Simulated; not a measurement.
Values are calculated unless marked as measured or tabulated.
The berkelium ion Bk8+, 89 electrons, occupied as [Hg] 5f4 6p3 7p2 (not the ground configuration). Level of theory: scalar-relativistic Kohn-Sham, HCTH/407, spin-unpolarised, spherical densities, point nucleus (a radial shooting solver on a logarithmic mesh with Libxc functionals).

Unscreened Slater integrals over Kohn-Sham orbitals (eV). Empty in this configuration: 6d.

integral,value
"F0(7p,7p)",9.4231
"F2(7p,7p)",5.2390
"F0(7p,5f)",11.913
"F2(7p,5f)",3.0186
"G2(7p,5f)",0.74876
"G4(7p,5f)",0.71965
"F0(7p,6p)",11.291
"F2(7p,6p)",4.0394
"G0(7p,6p)",0.71039
"G2(7p,6p)",1.0445
"F0(7p,6s)",11.574
"G1(7p,6s)",1.2855
"F0(7p,6d)",10.838
"F2(7p,6d)",4.6564
"G1(7p,6d)",1.7111
"G3(7p,6d)",1.6020
"F0(5f,5f)",25.207
"F2(5f,5f)",13.017
"F4(5f,5f)",8.6906
"F6(5f,5f)",6.4541
"F0(5f,6p)",19.871
"F2(5f,6p)",8.8422
"G2(5f,6p)",4.8527
"G4(5f,6p)",3.8409
"F0(5f,6s)",22.032
"G3(5f,6s)",6.3637
"F0(5f,6d)",17.035
"F2(5f,6d)",6.4061
"F4(5f,6d)",3.5489
"G1(5f,6d)",2.6147
"G3(5f,6d)",2.3769
"G5(5f,6d)",1.9364
"F0(6p,6p)",17.501
"F2(6p,6p)",9.6657
"F0(6p,6s)",18.665
"G1(6p,6s)",11.850
"F0(6p,6d)",15.588
"F2(6p,6d)",8.1392
"G1(6p,6d)",9.3661
"G3(6p,6d)",6.0231
"F0(6s,6s)",20.261
"F0(6s,6d)",16.287
"G2(6s,6d)",5.3359
"F0(6d,6d)",14.316
"F2(6d,6d)",7.8183
"F4(6d,6d)",5.4024

Derived for the open shells (J is the average intra-shell exchange parameter used in DFT+U). 5f: F4/F2 = 0.668, F6/F2 = 0.496, J = (286 F2 + 195 F4 + 250 F6)/6435 = 1.093 eV. 6p: J = F2/5 = 1.933 eV. 7p: J = F2/5 = 1.048 eV.

Time and hardware: the run behind this took 0.22 s (wall time) on one thread (processor not recorded).
